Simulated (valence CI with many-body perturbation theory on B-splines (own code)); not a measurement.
**A CI+MBPT run for Es⁸⁴⁺**

Calculated by configuration interaction combined with many-body perturbation theory (CI+MBPT): five valence electrons over a frozen Dirac-Fock core [Ne], radial functions for each j: 6 s, 6 p, 5 d, 3 f, 1 g, with the one-electron correlation potential Σ1 (screened to all orders), the two-electron term Σ2, the three-electron term Σ3, Breit, model QED; selected single and double excitations, second order for the rest, scaled by the run's own slope (own B-spline code, finite nucleus).

Command, and the settings that its task file holds:

```sh
python run_cv.py task.json out
```

```
atom Es  Z=99  mass_number=252  rms_radius_fm=5.8505
core [Ne]
valence 3s2 3p3
avg = 1
basis = S
breit = 1
cap = 10000
capref = 1200
cscale = 1
de = 0.0
dress = 0
eps = 2e-08
extrap = 1
h = 0.27
hh = 1
l2 = 3
lcore = 5
maxit = 60
n2 = 5
natural = 1
nlev = 21
nno = [3, 3, 3, 2, 1]
nroot = 26
nsp = [3, 3, 2, 1, 0]
pt2 = 1
qed = 1
rpa = 1
s1 = 1
s2 = 1
s3 = 1
screen = 1
tol = 2e-05
whole = 1
```

It took 26 s on 1 thread of Arm Neoverse N1, on a shared host.

Log. The first blocks belong to the next ion, which gives the ionisation energy. Fields: 2J, parity (1 odd), roots, reference size, generating configurations, candidates as configurations/state functions, variational space P, stored matrix elements, Davidson steps; e2 is the range of second-order energies in hartree. The first line gives the box (bohr), its intervals, the orbitals and the steps of their self-consistent field. Window is the range of levels sought, series limit the energy at which the first omitted orbital would enter, core excitation an estimate of the first excitation out of the core, left out the lowest levels not solved, and shifts from estimates the range by which levels moved from their first estimate, all in cm⁻¹.

```
rmax 1.0 intervals 52 orbitals 36 references ['3s2 3p3', '3s2 3p2 3d', '3s 3p4', '3s2 3p 3d2', '3s 3p3 3d'] scf 3 t 1.0
2J=0 par=0 roots 2 ref 24 generators 6 cand 2710/4112 P 722/999 nnz 0 it 0
2J=0 par=0 roots 2 ref 24 generators 8 cand 2458/4107 P 1398/2100 nnz 0 it 5
   second order: generators 8 cand 1782/3006 e2 -0.00001 -0.00000
reference levels 559, estimated 68, window 17333378 1/cm; series limit 63780338, core excitation 119242746
2J=3 par=1 roots 5 ref 66 generators 6 cand 5086/41624 P 958/3589 nnz 1.3e+06 it 5
2J=3 par=1 roots 5 ref 66 generators 16 cand 7001/63421 P 2082/9984 nnz 9e+06 it 6
   second order: generators 19 cand 6389/64666 e2 -0.00126 -0.00032
2J=3 par=0 roots 7 ref 71 generators 7 cand 5377/44533 P 897/3582 nnz 1.4e+06 it 5
2J=3 par=0 roots 7 ref 71 generators 16 cand 7036/67284 P 2022/9995 nnz 8.4e+06 it 6
   second order: generators 23 cand 7683/81115 e2 -0.00309 -0.00089
2J=5 par=0 roots 7 ref 74 generators 6 cand 5153/49081 P 866/3595 nnz 1.4e+06 it 6
2J=5 par=0 roots 7 ref 74 generators 16 cand 7663/90118 P 1914/9997 nnz 8.6e+06 it 9
   second order: generators 22 cand 6865/84331 e2 -0.00377 -0.00166
2J=5 par=1 roots 5 ref 65 generators 6 cand 5693/55176 P 836/3580 nnz 1.4e+06 it 5
2J=5 par=1 roots 5 ref 65 generators 12 cand 6885/80104 P 1846/9999 nnz 8.8e+06 it 9
   second order: generators 21 cand 7647/88382 e2 -0.00572 -0.00200
2J=1 par=1 roots 5 ref 41 generators 7 cand 5372/27570 P 1181/3551 nnz 1.1e+06 it 5
2J=1 par=1 roots 5 ref 41 generators 14 cand 6623/37595 P 2670/10000 nnz 7.6e+06 it 7
   second order: generators 21 cand 6846/47011 e2 -0.00130 -0.00029
2J=1 par=0 roots 5 ref 44 generators 6 cand 5087/25846 P 1178/3551 nnz 1.2e+06 it 5
2J=1 par=0 roots 5 ref 44 generators 11 cand 6122/34333 P 2712/9995 nnz 7.7e+06 it 6
   second order: generators 22 cand 6536/41859 e2 -0.00064 -0.00023
2J=7 par=0 roots 4 ref 54 generators 7 cand 5833/65981 P 736/3565 nnz 1.6e+06 it 5
2J=7 par=0 roots 4 ref 54 generators 8 cand 5942/70857 P 1639/9996 nnz 9.6e+06 it 5
   second order: generators 16 cand 6789/80915 e2 -0.00346 -0.00183
2J=7 par=1 roots 2 ref 51 generators 4 cand 4202/45384 P 810/3563 nnz 1.5e+06 it 4
2J=7 par=1 roots 2 ref 51 generators 7 cand 5363/60844 P 1590/10000 nnz 1.1e+07 it 5
   second order: generators 11 cand 6107/74165 e2 -0.00207 -0.00104
2J=9 par=0 roots 2 ref 34 generators 4 cand 3836/44824 P 856/3539 nnz 1.5e+06 it 4
2J=9 par=0 roots 2 ref 34 generators 4 cand 3647/43816 P 1800/9966 nnz 1e+07 it 5
   second order: generators 14 cand 5934/64702 e2 -0.00079 -0.00072
left out: unestimated 25282375, estimated 19512799, shifts from estimates -103 to 32
operators 0.8
```

The Davidson iterations converged.

The last digits are not significant, and no measured levels were compared; by estimate large intervals hold to a few tenths of a per cent, small ones and those within an open d or f shell to about a per cent. Among the levels kept, up to 830 cm⁻¹ of a level comes from second order outside the variational space, and about a tenth of that is noise between levels of different J, which matters for small intervals.

```yaml
Valence_energy: -2538.368 hartree
Ionisation_energy: "12109 eV (NIST: 12110 ± 200 eV (theoretical))"
Reference_configurations_for_the_orbitals: 3s2 3p3, 3s2 3p2 3d, 3s 3p4, 3s2 3p 3d2, 3s 3p3 3d
Radial_orbitals: 36
Box_radius: 0.9916 bohr
Largest_variational_space: 10000
Lowest_levels: (3s^2 3p1/2^2 3p3/2) J=3/2 0.0, (3s^2 3p1/2^2 3d3/2) J=3/2 335.7, (3s^2 3p1/2^2 3d5/2) J=5/2 666.8, (3s^2 3p1/2 3p3/2^2) J=3/2 1493.7, (3s^2 3p1/2 3p3/2^2) J=5/2 1509.0, (3s^2 3p1/2 3p3/2^2) J=1/2 1532.1, (3s 3p1/2^2 3p3/2^2) J=5/2 1779.6, (3s^2 3p1/2 3p3/2 3d3/2) J=3/2 [a] 1810.4, (3s 3p1/2^2 3p3/2^2) J=1/2 1821.5, (3s^2 3p1/2 3p3/2 3d3/2) J=5/2 [a] 1823.1, (3s^2 3p1/2 3p3/2 3d3/2) J=1/2 [a] 1830.4, (3s^2 3p1/2 3p3/2 3d3/2) J=3/2 [b] 1833.1, (3s^2 3p1/2 3p3/2 3d3/2) J=7/2 1839.5, (3s^2 3p1/2 3p3/2 3d3/2) J=5/2 [b] 1887.7 eV
```

Levels are named by their leading jj configuration (3d3/2^4 stands for four electrons in 3d with j = 3/2), which in mixed levels can hold well under half, so a name can repeat and another be missing. Letters in brackets count levels of one name in rising energy.
